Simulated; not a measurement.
Isolated molecules relaxed with PBE0-D4/def2-TZVP; ΔE leaves out vibrations. CBS: MP2 limit from def2 TZ/QZ plus the TZ coupled-cluster correction, frozen cores. DFT in def2-TZVPP. One conformer a species, not always the lowest.

`BCCOC` + `C[SiH2]Cl` → `B[SiH](C)Cl` + `CCOC`  (formal exchange of groups at a B–C bond)

```csv
species,r2SCAN0 energy (Eh)
`BCCOC`,-219.69593
`C[SiH2]Cl`,-790.81218
`B[SiH](C)Cl`,-816.21421
`CCOC`,-194.28337
```

Q: Work out ΔE.

A: ΔE = (-816.21421) + (-194.28337) − (-219.69593) − (-790.81218) = 0.01053 Eh = +27.6 kJ/mol. CCSD(T)/CBS gives +26.2 kJ/mol.

Largest T1 diagnostic among the species: 0.010.

From BLYP to BHLYP (50 % exact exchange), in def2-TZVPP and without D4, ΔE moves by +5.2 kJ/mol. Leaving LDA and LC-ωPBE aside and taking each functional with its dispersion term where it has one, the values, not all of them listed here, spread over 11.7 kJ/mol, from revPBE-D4 to ωB97M-V. LDA lies +6.8 kJ/mol from PBE without D4.

Wall times of runs on species here: PBE0-D4/def2-TZVP vibrational analysis (4 runs), 74 s to 5.2 min each. They ran on 2 to 4 threads of Arm Neoverse V2 or Intel Xeon at 2.6 GHz (where recorded). Some shared hosts; development build.
